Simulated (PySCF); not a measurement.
# Basis and Hamiltonian dependence of the excitation energy of Po

Po [Xe] 4f14 5d10 6s2 6p4 (3P) → Po [Xe] 4f14 5d10 6s2 6p3 7s1, s spin flipped. Calculated with PySCF 2.14 from differences of total energies of unrestricted determinants, without spin-orbit coupling. Values in eV.

```json
{"basis": "def2-TZVPPD with the def2 core potential (60 electrons)", "Hamiltonian": "ECP", "functions": "59", "UHF": "4.667", "r2SCAN": "4.909", "PBE0": "5.150", "MP2 (valence)": "4.929"}
{"basis": "aug-cc-pVTZ-PP with one added diffuse shell each of d, f type with ECP60MDF", "Hamiltonian": "ECP", "functions": "67", "UHF": "4.524", "r2SCAN": "4.838", "PBE0": "5.052", "MP2 (valence)": "4.833"}
{"basis": "def2-QZVPPD with the def2 core potential (60 electrons)", "Hamiltonian": "ECP", "functions": "91", "UHF": "4.393", "r2SCAN": "4.797", "PBE0": "4.996", "MP2 (valence)": "4.821"}
{"basis": "aug-cc-pVQZ-PP with ECP60MDF", "Hamiltonian": "ECP", "functions": "92", "UHF": "4.381", "r2SCAN": "4.791", "PBE0": "4.987", "MP2 (valence)": "4.810"}
{"basis": "ANO-RCC-VTZP", "Hamiltonian": "spin-free X2C", "functions": "93", "UHF": "6.706", "r2SCAN": "6.480", "PBE0": "6.777", "MP2 (valence)": "6.834"}
{"basis": "aug-cc-pwCVTZ-PP with ECP60MDF", "Hamiltonian": "ECP", "functions": "96", "UHF": "4.524", "r2SCAN": "n/a", "PBE0": "n/a", "MP2 (valence)": "4.848"}
{"basis": "x2c-TZVPPall with one added diffuse shell each of s, p, d, f type", "Hamiltonian": "spin-free X2C", "functions": "99", "UHF": "5.203", "r2SCAN": "5.283", "PBE0": "5.548", "MP2 (valence)": "5.377"}
{"basis": "aug-cc-pwCVTZ-DK3", "Hamiltonian": "spin-free X2C", "functions": "125", "UHF": "4.583", "r2SCAN": "4.888", "PBE0": "5.107", "MP2 (valence)": "4.900"}
```

Frozen in the all-electron rows: valence: [Xe] 4f14 5d10; with a core potential, the same shells as far as they lie outside it.

At MP2 (valence), ANO-RCC-VTZP, x2c-TZVPPall with one added diffuse shell each of s, p, d, f type lie more than 0.3 eV from the median of the rows with comparable relativity. Of these, ANO-RCC-VTZP has no diffuse functions of the l that the added or promoted electron needs.

In the upper determinant the s electron has its spin opposite to the other open shell, which mixes two multiplicities. Spin-orbit coupling is strong in these open shells (close to jj coupling), so the scalar numbers refer to model states.
